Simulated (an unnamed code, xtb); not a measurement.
Relaxing a trial structure of C2H8HfO2

The starting geometry of this gas-phase singlet is a given trial structure shaken by 0.3 Å.

```yaml
atoms:
  - { symbol: C, position_ang: [-1.7083, 0.1228, 1.2413] }
  - { symbol: C, position_ang: [2.2619, -0.6806, 0.3069] }
  - { symbol: Hf, position_ang: [0.3104, 0.0056, -0.7561] }
  - { symbol: O, position_ang: [-0.9329, -1.0986, -1.4404] }
  - { symbol: O, position_ang: [-0.0502, 1.4388, -1.5041] }
  - { symbol: H, position_ang: [-1.2357, 0.9953, 1.6487] }
  - { symbol: H, position_ang: [-1.7745, 1.2315, 1.5301] }
  - { symbol: H, position_ang: [-2.4384, -0.1582, 1.4004] }
  - { symbol: H, position_ang: [2.5573, -0.1904, 0.8934] }
  - { symbol: H, position_ang: [1.4828, -1.6411, 1.6944] }
  - { symbol: H, position_ang: [2.1386, -0.8740, -0.3810] }
  - { symbol: H, position_ang: [-1.2529, -0.9226, -2.0859] }
  - { symbol: H, position_ang: [1.2244, 1.1347, -2.3582] }
```

Question: Guess where an optimisation with r2SCAN-D4/def2-SVP ends from this start.

Answer: It ends as a structure given below by its coordinates. Distances that change by over a tenth: C1–Hf3 (2.84 → 2.23 Å), C1–H8 (0.80 → 1.11 Å), C2–H9 (0.82 → 1.11 Å), C2–H11 (0.73 → 1.11 Å), Hf3–O5 (1.66 → 1.93 Å), Hf3–H11 (2.06 → 2.85 Å), Hf3–H12 (2.25 → 2.88 Å). Contacts that open: H6–H7 (0.60 → 1.78 Å). Contacts that close: C2–H10 (1.86 → 1.11 Å), O5–H13 (1.56 → 0.96 Å).

The energy falls by 29.88 eV over 19 steps:

```csv
step,E − E(last) (eV)
1,29.882
3,8.365
5,1.647
7,0.385
9,0.125
11,0.038
13,0.006
15,0.002
17,0.001
19,0.000
```

Final geometry (Å):

| atom | x (Å) | y (Å) | z (Å) |
| --- | --- | --- | --- |
| C | -1.3585 | 0.6392 | 1.1478 |
| C | 1.7014 | -0.9408 | 0.4458 |
| Hf | -0.0453 | 0.0234 | -0.5406 |
| O | -0.9768 | -1.3318 | -1.5556 |
| O | 0.5791 | 1.6260 | -1.4219 |
| H | -0.8244 | 1.3235 | 1.8343 |
| H | -2.2778 | 1.1621 | 0.8251 |
| H | -1.6792 | -0.2370 | 1.7427 |
| H | 2.2211 | -0.2311 | 1.1172 |
| H | 1.3811 | -1.8013 | 1.0637 |
| H | 2.4571 | -1.3210 | -0.2663 |
| H | -1.4118 | -1.8942 | -2.1967 |
| H | 0.8167 | 2.3464 | -2.0059 |

From the same start GFN2-xTB ends elsewhere, differing in Hf3–H12 (2.44 against 2.88 Å here), Hf3–H13 (2.46 against 2.88 Å here).

From so rough a start the end depends on the optimiser's path, so another program may land elsewhere. No frequencies were run, so the end isn't proven a minimum. Atoms past krypton carry core potentials, without spin–orbit terms. Run with the unnamed code, 83 s on 2 threads of Arm Neoverse V2, with other jobs on the host.
